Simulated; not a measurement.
A set of 12 reactions (ligand exchange), with CCSD(T)/CBS values in kJ/mol:

```csv
reaction,ΔE
`C=CN[SiH2][AlH2]` + `[SiH3]N[SiH3]` → `[AlH2][N]([SiH3])[SiH3]` + `C=CN[SiH3]`,-60.2
`OB(F)CF` + H–F → `OB(F)F` + `CF`,-131.0
`F[SiH2]C1CO1` + `BN` → `BN[SiH2]F` + `C1CO1`,-63.3
`[OH][GeH]([SiH3])[SH]` + `C[SiH](N)S` → `C[SiH](S)N[SiH3]` + `[OH][GeH2][SH]`,-38.7
`[SiH3][SiH](Br)Br` + `[OH][Ge][O][SiH3]` → `[SiH3][O][Ge][O][SiH3]` + `Br[SiH2]Br`,-92.4
`[CH3][AlH][O][SiH3]` + `CO[SiH](O)O` → `CO[SiH](O)O[SiH3]` + `[CH3][AlH][OH]`,4.1
`C[B](F)[AlH2]` + `C/C=C/S` → `C/C=C\[S][AlH2]` + `CBF`,-163.3
`FC(F)(F)[SiH2]Cl` + `C[SiH2]N` → `C[SiH2]N[SiH2]Cl` + `FC(F)F`,-114.7
`C=C(F)B(O)F` + `[NH2][GeH3]` → `OB(F)[NH][GeH3]` + `C=CF`,-98.0
`CC(O)(F)[SiH2]F` + `BN` → `BN[SiH2]F` + `CC(O)F`,-88.8
`C[B](F)[AlH2]` + H₂Se → `CB(F)[SeH]` + `[AlH3]`,-112.5
`[CH3][Al]([SiH3])[SiH3]` + `[OH][GaH][F]` → `[F][GaH][O][SiH3]` + `[CH3][AlH][SiH3]`,-94.0
```

Gas-phase electronic energies from the program, PBE0-D4/def2-TZVP geometries. CBS: MP2 limit from def2 TZ/QZ plus the TZ coupled-cluster correction, frozen cores. This one scheme is used for every species. Double bonds are as drawn, so ΔE can hold a change between cis and trans. DFT in def2-TZVPP. For Br, Ga, Ge, Se outer-core shells are correlated without core-valence functions, which leaves a few kJ/mol of doubt a bond. Scalar relativity is left out up to krypton. Each species was taken in one conformer, which may not be the lowest.

Task: Give the mean, mean absolute and largest difference (level minus CCSD(T)/CBS, kJ/mol) for: PBE-D4, r2SCAN-D4, ωB97M-V, PBE, PBE0, HF/def2-TZVPP, MP2/def2-TZVPP, CCSD/def2-TZVPP, CCSD(T)/def2-TZVPP, HF/def2-QZVPP, MP2/def2-QZVPP, SCS-MP2/def2-QZVPP, HF/CBS(def2), CCSD/CBS(def2). (An estimate is asked.)

Result: Computed: 
| level | mean | mean absolute | largest |
| --- | --- | --- | --- |
| PBE-D4 | 14.5 | 14.5 | 31.4 |
| r2SCAN-D4 | 3.6 | 5.7 | 16.4 |
| ωB97M-V | 0.4 | 2.8 | -5.1 |
| PBE | 15.3 | 15.3 | 29.8 |
| PBE0 | 9.0 | 9.4 | 24.8 |
| HF/def2-TZVPP | -13.5 | 17.3 | -32.5 |
| MP2/def2-TZVPP | -6.1 | 6.3 | -14.1 |
| CCSD/def2-TZVPP | -2.3 | 4.1 | 8.0 |
| CCSD(T)/def2-TZVPP | -0.7 | 1.5 | -4.9 |
| HF/def2-QZVPP | -14.5 | 18.4 | -34.6 |
| MP2/def2-QZVPP | -6.0 | 6.1 | -15.9 |
| SCS-MP2/def2-QZVPP | -6.8 | 6.9 | -14.7 |
| HF/CBS(def2) | -14.6 | 18.5 | -34.8 |
| CCSD/CBS(def2) | -1.6 | 2.7 | -5.7 |

The largest T1 diagnostic in the set is 0.016, for `C=CN[SiH2][AlH2]` (customary mark 0.02).

CCSD(T)/CBS is a level of theory with its own doubt, and the functionals carry their triple-zeta basis error, so these figures describe this set and don't rank the functionals.

Wall-clock times of runs on species here (2 to 14 atoms): PBE-D4/def2-TZVPP single point (45 runs), 0.2 to 11 s each on 2 to 4 threads, plus one NVIDIA H100 GPU for 4 of the runs; B97M-V/def2-TZVPP single point (35 runs), 0.45 to 19 s each on 2 to 4 threads, plus one NVIDIA H100 GPU for 2 of the runs; MP2/def2-QZVPP single point (35 runs), 3.7 to 53 s each on 2 to 4 threads, plus one NVIDIA H100 GPU for 3 of the runs; PBE0-D4/def2-TZVP vibrational analysis (35 runs), 1.2 s to 4.1 min each on 2 to 4 threads, plus one NVIDIA H100 GPU for 4 of the runs. They ran on various AMD EPYC, Arm Neoverse and Intel Xeon processors (where recorded). Some hosts and some GPUs were shared, so the times are rough. The program was a development build.
